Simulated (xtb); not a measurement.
xtb input (GFN2-xTB):

```bash
xtb mol.xyz --gfn 2 --ohess tight --chrg 0 --uhf 0
```
mol.xyz:
```
4

Si    -1.68025906    -0.33977652    -0.01358476
Si     0.44449369    -0.34587242     0.03209875
H     -0.74786403     1.03991359     0.00276253
H      1.91539302    -0.31873339     0.01589386
```

Output:

```
           -------------------------------------------------
          |                Calculation Setup                |
           -------------------------------------------------

molecular fragmentation (1/2 indicates fragments):
1112
# atoms in fragment 1/2:     3     1
 fragment masses (1/2) :       57.18        1.01
CMA distance (Bohr)    :   4.792
constraining FC (au)   :  0.0500

           -------------------------------------------------
          |                 G F N 2 - x T B                 |
           -------------------------------------------------

        Reference                      10.1021/acs.jctc.8b01176
      * Hamiltonian:
        H0-scaling (s, p, d)           1.850000    2.230000    2.230000
        zeta-weighting                 0.500000
      * Dispersion:
        s8                             2.700000
        a1                             0.520000
        a2                             5.000000
        s9                             5.000000
      * Repulsion:
        kExp                           1.500000    1.000000
        rExp                           1.000000
      * Coulomb:
        alpha                          2.000000
        third order                    shell-resolved
        anisotropic                    true
        a3                             3.000000
        a5                             4.000000
        cn-shift                       1.200000
        cn-exp                         4.000000
        max-rad                        5.000000

          ...................................................
          :                      SETUP                      :
          :.................................................:
          :  # basis functions                  22          :
          :  # atomic orbitals                  20          :
          :  # shells                            8          :
          :  # electrons                        10          :
          :  max. iterations                   250          :
          :  Hamiltonian                  GFN2-xTB          :
          :  restarted?                      false          :
          :  GBSA solvation                  false          :
          :  PC potential                    false          :
          :  electronic temp.          300.0000000     K    :
          :  accuracy                    1.0000000          :
          :  -> integral cutoff          0.2500000E+02      :
          :  -> integral neglect         0.1000000E-07      :
          :  -> SCF convergence          0.1000000E-05 Eh   :
          :  -> wf. convergence          0.1000000E-03 e    :
          :  Broyden damping             0.4000000          :
          :  net charge                          0          :
          :  unpaired electrons                  0          :
          ...................................................

[...]
 q only:        0.000      -0.626       0.001
   full:        0.388      -0.247       0.004       1.170
molecular quadrupole (traceless):
                xx          xy          yy          xz          yz          zz
 q only:       -0.870       2.658      -0.487      -0.026       0.012       1.357
  q+dip:        3.372       0.326      -2.156       0.056      -0.002      -1.215
   full:       -1.194      -0.378       1.675       0.004      -0.014      -0.481

           -------------------------------------------------
          |                Geometry Summary                 |
           -------------------------------------------------

      molecular mass/u    :       58.1868789
   center of mass at/Å    :       -0.3757423      -0.3257102       0.0062059
  moments of inertia/u·Å² :        0.2275947E+01   0.7354249E+02   0.7581844E+02
rotational constants/cm⁻¹ :        0.7406866E+01   0.2292230E+00   0.2223421E+00

 * 2 selected distances

     #   Z          #   Z                                           value/Å
     1  14 Si       2  14 Si                                      2.1588880 (max)
     2  14 Si       4   1 H                                       1.4902678 (min)

 * 2 distinct bonds (by element types)

   Z      Z             #   av. dist./Å        max./Å        min./Å
   1 H   14 Si          1     1.4902678     1.4902678     1.4902678
  14 Si  14 Si          1     2.1588880     2.1588880     2.1588880

           -------------------------------------------------
          |               Frequency Printout                |
           -------------------------------------------------
 projected vibrational frequencies (cm⁻¹)
eigval :       -0.00    -0.00    -0.00     0.00     0.00     0.00
eigval :      369.01   429.42   581.88   756.34  1637.39  1982.66
 reduced masses (amu)
   1: 22.42   2: 24.22   3: 13.34   4: 23.42   5: 24.90   6: 24.64   7:  3.95   8:  1.94
   9:  4.65  10: 27.16  11:  1.86  12:  2.05
 IR intensities (km·mol⁻¹)
   1:  0.87   2:  0.60   3:  2.84   4:  0.89   5:  0.54   6:  0.07   7: 13.80   8: 20.66
   9: 76.57  10: 29.87  11:711.80  12:682.11
 Raman intensities (Ä⁴*amu⁻¹)
   1:  0.00   2:  0.00   3:  0.00   4:  0.00   5:  0.00   6:  0.00   7:  0.00   8:  0.00
   9:  0.00  10:  0.00  11:  0.00  12:  0.00
 output can be read by thermo (or use thermo option).
 writing <g98.out> molden fake output.
 recommended (thermochemical) frequency scaling factor: 1.0
           -------------------------------------------------
          |             Thermodynamic Functions             |
           -------------------------------------------------

cs  symmetry found (for desy threshold:  0.10E+00) used in thermo

          ...................................................
          :                      SETUP                      :
          :.................................................:
          :  # frequencies                           6      :
          :  # imaginary freq.                       0      :
          :  linear?                             false      :
          :  only rotor calc.                    false      :
          :  symmetry                               cs      :
          :  rotational number                       1      :
          :  scaling factor                  1.0000000      :
          :  rotor cutoff                   50.0000000 cm⁻¹ :
          :  imag. cutoff                  -20.0000000 cm⁻¹ :
          :.................................................:

    mode    ω/cm⁻¹     T·S(HO)/kcal·mol⁻¹    T·S(FR)/kcal·mol⁻¹   T·S(vib)
Note: The following floating-point exceptions are signalling: IEEE_UNDERFLOW_FLAG IEEE_DENORMAL
normal termination of xtb
   ------------------------------------------------------------------------
   ------------------------------------------------------------------------

   temp. (K)  partition function   enthalpy   heat capacity  entropy
                                   cal/mol     cal/K/mol   cal/K/mol   J/K/mol
 298.15  VIB   1.50                  557.340      4.797      2.681
         ROT  0.861E+04              888.752      2.981     20.986
         INT  0.129E+05             1446.093      7.777     23.666
         TR   0.429E+27             1481.254      4.968     38.087
         TOT                        2927.3465    12.7456    61.7530   258.3747

       T/K    H(0)-H(T)+PV         H(T)/Eh          T*S/Eh         G(T)/Eh
   ------------------------------------------------------------------------
    298.15    0.466502E-02    0.177798E-01    0.293409E-01   -0.115611E-01
   ------------------------------------------------------------------------

         :::::::::::::::::::::::::::::::::::::::::::::::::::::
         ::                  THERMODYNAMIC                  ::
         :::::::::::::::::::::::::::::::::::::::::::::::::::::
         :: total free energy          -4.364995137999 Eh   ::
         ::.................................................::
         :: total energy               -4.353434046586 Eh   ::
         :: zero point energy           0.013114744630 Eh   ::
         :: G(RRHO) w/o ZPVE           -0.024675836043 Eh   ::
         :: G(RRHO) contrib.           -0.011561091413 Eh   ::
         :::::::::::::::::::::::::::::::::::::::::::::::::::::

optimized geometry written to: xtbopt.xyz

           -------------------------------------------------
          | TOTAL ENERGY               -4.353434046586 Eh   |
          | TOTAL ENTHALPY             -4.335654278293 Eh   |
          | TOTAL FREE ENERGY          -4.364995137999 Eh   |
          | GRADIENT NORM               0.000139373781 Eh/α |
          | HOMO-LUMO GAP               1.071290034572 eV   |
           -------------------------------------------------

------------------------------------------------------------------------
------------------------------------------------------------------------
 total:
 SCF:
 ANC optimizer:
 analytical hessian:
```
